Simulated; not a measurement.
All-electron atom: Ca16+ in [He] 2s2 (the NIST ground configuration).

Method: Dirac Kohn-Sham, LDA (Slater exchange, Perdew-Wang correlation), spin-unpolarised, spherical densities, point nucleus; computed with a radial shooting solver on a logarithmic mesh with Libxc functionals.

Energy parts (eV):
total: -12800.187
kinetic: 12932.621
electron-nucleus: -26591.216
Hartree: 1248.178
exchange-correlation: -389.770

Orbitals (lengths in bohr, moments of r in powers of bohr; r(90%) holds 90 % of the orbital's charge):
[
 {"orbital": "1s1/2", "occ.": "2", "eigenvalue (eV)": "-4787.109", "r(90%)": "0.136"},
 {"orbital": "2s1/2", "occ.": "2", "eigenvalue (eV)": "-1052.477", "r(90%)": "0.493"},
 {"orbital": "2p1/2", "occ.": "0", "eigenvalue (eV)": "-1011.765", "r(90%)": "0.445"},
 {"orbital": "2p3/2", "occ.": "0", "eigenvalue (eV)": "-1006.456", "r(90%)": "0.447"},
 {"orbital": "3s1/2", "occ.": "0", "eigenvalue (eV)": "-437.0237", "r(90%)": "1.09"}
]

The highest occupied level is 2s1/2 at -1052.5 eV. For comparison, the ionisation energy in NIST's Atomic Spectra Database is 1086.8 eV (semi-empirical). In exact Kohn-Sham theory the highest level is minus the ionisation energy, but local and semilocal functionals leave it too shallow, through self-interaction and a potential that decays too fast; potentials with the right tail come closer.

The run behind this needed 0.05 s on one thread (processor not recorded).
